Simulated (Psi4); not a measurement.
Input for Psi4:
```
memory 2 GB

molecule {
0 1
  Br   -1.17323056   -1.47491552   -1.15313296
  Si   -0.00000000    0.00000000    0.00000000
  Br   -1.10588810    1.91049470    0.09264373
  Br    1.94952819    0.32466689   -0.98767029
  Br    0.32959047   -0.76024607    2.04815951
}

set basis sto-3g

energy('tpss')
print_variables()
```

Task: What does this run give for the nuclear repulsion energy, dipole moment?

Result: 
```
Quantity                         Value
------------------------  ------------
nuclear repulsion energy  1547.4524 Eh
dipole moment                   0.00 D
```
